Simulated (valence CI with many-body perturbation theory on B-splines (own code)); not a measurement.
Energy levels of Og³⁶⁺

Calculated by configuration interaction combined with many-body perturbation theory (CI+MBPT): four valence electrons over a frozen Dirac-Fock core [Xe] 4f14 5d10, radial functions for each j: 7 s, 7 p, 7 d, 7 f, 4 g, 2 h, with the one-electron correlation potential Σ1, the two-electron term Σ2, the three-electron term Σ3, Breit, model QED; selected CI, second order for the rest, scaled by the run's own slope (own B-spline code, finite nucleus).

The last digits are not significant, and no measured levels were compared; by estimate large intervals hold to a few tenths of a per cent, small ones and those within an open d or f shell to about a per cent. The start configuration was taken from a lighter ion of the sequence.

Levels 1 to 45 of 196, with energies above the lowest level, (5f5/2^4) J=4. "Leading %" is the weight of the configuration and term that name the level; weights of strongly mixed levels are sums over their largest components and can fall short. In the jj column 3d3/2^4 stands for four electrons in 3d with j = 3/2. Lifetimes count E1, E2, E3, M1 and M2 decay at the calculated energies, and are blank where another channel may lead or the interval is too uncertain; long ones can be off by a factor of two.

```csv
No.,Configuration,Term,J,E (cm⁻¹),Leading %,Second component,g,Lifetime,Leading jj
1,5f4,3H,4,0.0,39,38 % 5f4 5I,0.783,,5f5/2^4 (96 %)
2,5f4,3F,2,22452,38,17 % 5f4 3D,0.853,108 s,5f5/2^4 (98 %)
3,5f4,3P,0,73048,59,28 % 5f4 5D,,426 ms,5f5/2^4 (97 %)
4,5f4,5I,5,85434,68,26 % 5f4 3H,0.947,44.9 μs,5f5/2^3 5f7/2 (97 %)
5,5f4,5I,4,98732,35,19 % 5f4 3G,0.952,57.6 μs,5f5/2^3 5f7/2 (94 %)
6,5f4,5F,1,103160,59,34 % 5f4 3D,0.266,97.7 μs,5f5/2^3 5f7/2 (98 %)
7,5f4,3K,6,108090,43,28 % 5f4 5I,0.968,4.31 ms,5f5/2^3 5f7/2 (93 %)
8,5f4,3G,3,110970,46,21 % 5f4 5F,0.947,141 μs,5f5/2^3 5f7/2 (99 %)
9,5f4,5G,2,111840,40,16 % 5f4 3D,0.783,103 μs,5f5/2^3 5f7/2 (98 %)
10,5f4,3L,7,112200,38,34 % 5f4 3K,0.983,1.05 s,5f5/2^3 5f7/2 (96 %)
11,5f4,5G,3,114550,36,32 % 5f4 3F,1.076,44.3 μs,5f5/2^3 5f7/2 (99 %)
12,5f4,3M,8,115110,35,26 % 5f4 1L,0.994,5.38 s,5f5/2^3 5f7/2 (98 %)
13,5f4,3P,2,122080,30,20 % 5f4 5S,1.300,280 μs,5f5/2^3 5f7/2 (96 %)
14,5f4,3I,5,131430,24,24 % 5f4 3G,1.049,506 μs,5f5/2^3 5f7/2 (96 %)
15,5f4,3F,4,143890,29,24 % 5f4 1G,1.111,827 μs,5f5/2^3 5f7/2 (95 %)
16,5f4,5D,1,153270,60,40 % 5f4 3P,1.496,69.4 μs,5f5/2^3 5f7/2 (98 %)
17,5f4,5G,4,165130,21,20 % 5f4 3G,1.084,386 μs,5f5/2^3 5f7/2 (86 %)
18,5f4,3H,6,168350,30,23 % 5f4 1I,1.048,2.57 ms,5f5/2^3 5f7/2 (94 %)
19,5f3 6s,5I°,4,175530,62,31 % 5f3 6s 3H°,0.687,19.4 μs,5f5/2^3 6s (96 %)
20,5f4,3G,5,177990,26,23 % 5f4 3H,1.105,552 μs,5f5/2^3 5f7/2 (83 %)
21,5f4,3F,3,178010,26,22 % 5f4 5D,1.141,858 μs,5f5/2^3 5f7/2 (88 %)
22,5f4,5D,2,178300,36,15 % 5f4 3P,1.254,392 μs,5f5/2^3 5f7/2 (84 %)
23,5f4,5I,6,184900,60,26 % 5f4 3K,1.017,24.0 μs,5f5/2^2 5f7/2^2 (95 %)
24,5f3 6s,5I°,5,189840,28,27 % 5f3 6s 3I°,0.953,68.5 μs,5f5/2^3 6s (96 %)
25,5f4,5I,7,197590,48,33 % 5f4 3L,1.049,45.9 μs,5f5/2^2 5f7/2^2 (94 %)
26,5f4,3M,8,203690,39,32 % 5f4 3K,1.062,51.7 μs,5f5/2^2 5f7/2^2 (96 %)
27,5f4,3H,4,204160,26,21 % 5f4 5F,1.002,23.6 μs,5f5/2^2 5f7/2^2 (97 %)
28,5f4,3G,5,205840,19,18 % 5f4 5I,1.079,31.7 μs,5f5/2^2 5f7/2^2 (94 %)
29,5f4,5F,2,207560,58,31 % 5f4 1D,0.975,28.6 μs,5f5/2^2 5f7/2^2 (98 %)
30,5f4,3G,3,209550,44,27 % 5f4 5F,0.961,31.6 μs,5f5/2^2 5f7/2^2 (98 %)
31,5f3 6s,3D°,1,209660,45,38 % 5f3 6s 5F°,0.445,839 ns,5f5/2^3 6s (96 %)
32,5f4,3P,1,214260,62,25 % 5f4 5F,1.012,44.0 μs,5f5/2^2 5f7/2^2 (98 %)
33,5f3 6s,3D°,2,215530,30,19 % 5f3 6s 5F°,1.155,1.06 μs,5f5/2^3 6s (96 %)
34,5f4,5S,2,215540,41,22 % 5f4 1D,1.309,35.9 μs,5f5/2^2 5f7/2^2 (94 %)
35,5f4,3M,9,219450,73,27 % 5f4 3L,1.034,68.0 μs,5f5/2^2 5f7/2^2 (100 %)
36,5f4,3F,4,220320,41,20 % 5f4 5F,1.206,44.7 μs,5f5/2^2 5f7/2^2 (96 %)
37,5f4,3L,8,221690,60,34 % 5f4 1L,1.013,135 μs,5f5/2^2 5f7/2^2 (98 %)
38,5f4,3P,0,223980,88,11 % 5f4 5D,,113 μs,5f5/2^2 5f7/2^2 (99 %)
39,5f4,3F,2,225130,38,27 % 5f4 5G,0.745,32.0 μs,5f5/2^2 5f7/2^2 (98 %)
40,5f4,3H,5,225220,39,25 % 5f4 3I,1.037,64.0 μs,5f5/2^2 5f7/2^2 (94 %)
41,5f4,3I,6,226370,45,31 % 5f4 3H,1.030,78.3 μs,5f5/2^2 5f7/2^2 (97 %)
42,5f4,5G,4,227700,32,18 % 5f4 3G,1.071,34.1 μs,5f5/2^2 5f7/2^2 (88 %)
43,5f3 6s,5G°,2,229020,47,35 % 5f3 6s 3F°,0.580,11.5 μs,5f5/2^3 6s (95 %)
44,5f4,3D,3,229690,36,36 % 5f4 3F,1.141,69.4 μs,5f5/2^2 5f7/2^2 (93 %)
45,5f4,3I,7,232420,37,31 % 5f4 1K,1.039,102 μs,5f5/2^2 5f7/2^2 (97 %)
```

Where two levels of one J and parity lie close, their mixing, g and order are uncertain.

The ionisation energy to 5f3 4I°_9/2 of the next ion comes out as 1137.6 eV. All 196 levels together are meant to be complete up to 572530 cm⁻¹.

Timing: the calculation behind this took 4.1 min of wall time on one thread of Intel Xeon at 2.3 GHz. The host was shared with other jobs.
